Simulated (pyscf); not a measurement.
Optimised with ωB97X-D3(BJ)/def2-SVP in PySCF.

SMILES: [CH]C(C)(C)[O][Al]([OH])[OH]
```xyz
17

C     -1.4526     1.8614     1.8063
C     -0.8755     1.1196     0.7169
C     -1.7095    -0.1027     1.3392
C     -1.3335     1.3903    -0.7113
O      0.5103     0.8697     0.7424
Al     1.4522    -0.2883    -0.0708
O      3.1230    -0.0958    -0.2737
O      0.6538    -1.6791    -0.6318
H     -0.6907     1.8059     2.6166
H     -1.1023    -0.9799     1.0711
H     -2.7110    -0.1762     0.9034
H     -1.8000    -0.0867     2.4407
H     -0.7680     2.2450    -1.1138
H     -2.4039     1.6341    -0.7416
H     -1.1444     0.5082    -1.3469
H      3.6338     0.6616     0.0186
H      1.0625    -2.4166    -1.0886
```
Charge 0, spin multiplicity 1.

What is the homolytic dissociation enthalpy (298 K, ωB97M-D3(BJ)/def2-TZVP) of the C–O bond of :HC–C(CH₃)(CH₃)–O–Al(OH)–OH (SMILES [CH]C(C)(C)[O][Al]([OH])[OH]) [singlet], to •HC=C(CH₃)–CH₃ + •O–Al(OH)–OH?

C–O to •HC=C(CH₃)–CH₃ + •O–Al(OH)–OH: 38.5 kcal/mol. The 7 functionals that were run give +30.1 (r²SCAN) to +38.5 kcal/mol (ωB97M-D3(BJ)/def2-TZVP). •O–Al(OH)–OH is drawn with the spin on the oxygen of the cut bond, •HC=C(CH₃)–CH₃ with the spin on the former carbene carbon, next to the carbon that lost the oxygen; how far it spreads was not checked. The value is for the singlet carbene, whose triplet may lie lower. :HC–C(CH₃)(CH₃)–O–Al(OH)–OH [singlet] may be a fragile minimum: a first optimisation, from another start, lost the drawn bonds. •HC=C(CH₃)–CH₃ lies 24.7 kcal/mol over its isomer •H₂C–CH=CH–CH₃ (electronic energy, ωB97M-D3(BJ)/def2-TZVP). Other isomers of :HC–C(CH₃)(CH₃)–O–Al(OH)–OH [singlet], •O–Al(OH)–OH were not searched in full and may lie lower.
